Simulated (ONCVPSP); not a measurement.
Before and after: ONCV potential for Fr

Fr, optimised norm-conserving Vanderbilt (ONCV), made with ONCVPSP 4.0.1 (PBEsol, scalar-relativistic). Core [Xe] 4f14 5d10, reference 6s2 6p6 7s1. Waves: 6s+7s: rc 3.15 bohr, ncon 4, nbas 8, qcut 4.8 1/bohr, 3 projectors, debl 2.9 Ha; 6p: rc 2.75 bohr, ncon 5, nbas 10, qcut 5.1 1/bohr, 2 projectors, debl 3.5 Ha; d scattering state at 0.11 Ha: rc 3.45 bohr, ncon 4, nbas 7, qcut 2.4 1/bohr, 2 projectors, debl 0.3 Ha. Local part: polynomial inside 2.15 bohr (lpopt 3, dvloc0 3 Ha). Core correction: polynomial model core, fcfact 0.25.

In the d channel the program set the typed energies aside and used 0.050, 0.350 Ha.

Change: all radii but the core radius scaled by about 0.84 (s 2.64, p 2.32, d 2.90 bohr); local potential polynomial inside 1.80 bohr (lpopt 3, dvloc0 3 Ha).

Cutoffs: the cutoffs (Ha) at which the residual kinetic energy of the hardest occupied pseudo-wave falls to 1 and 0.1 mHa per electron; they do not see the model core or the augmentation charge, which bear on the density cutoff. Errors are all-electron minus pseudo energies relative to the spin-unpolarised reference configuration.

Task: What does the change do?

Result: The potential gets harder (8.4 Ha and 10 Ha → 9.7 Ha and 12 Ha); the errors of the 4 common tests hardly move; neither file shows a bound ghost. A smaller radius makes the pseudo-wave follow the all-electron one further in, where it bends more sharply, so more plane waves are needed.

| quantity | base | changed |
| --- | --- | --- |
| cutoff, loose | 8.4 Ha | 9.7 Ha |
| cutoff, tight | 10 Ha | 12 Ha |
| loose cutoff by channel | s 6.0 Ha, p 8.4 Ha | s 7.7 Ha, p 9.7 Ha |
| bound ghosts | none | none |
| GHOST(+) flags under 300 eV | none | s at 182.0 eV |
| error for 6s2 6p6 7s0, meV [ΔE 3.97 eV] | -0.7 | -0.5 |
| error for 6s2 6p6 7s0.5, meV [ΔE 1.52 eV] | -0.2 | -0.1 |
| error for 6s2 6p6 7s0 7p1, meV [ΔE 1.59 eV] | +0.5 | +0.3 |
| error for 6s2 6p5 7s1, meV [ΔE 16.32 eV] | -16 | -15 |
| rms error of d²Exc/dni dnj with the model core, mHa | 1.03 | 0.55 |

Run times: of two timed runs behind this, the shorter took 5.2 s of wall time and the longer 5.4 s, on one thread (processor not recorded).
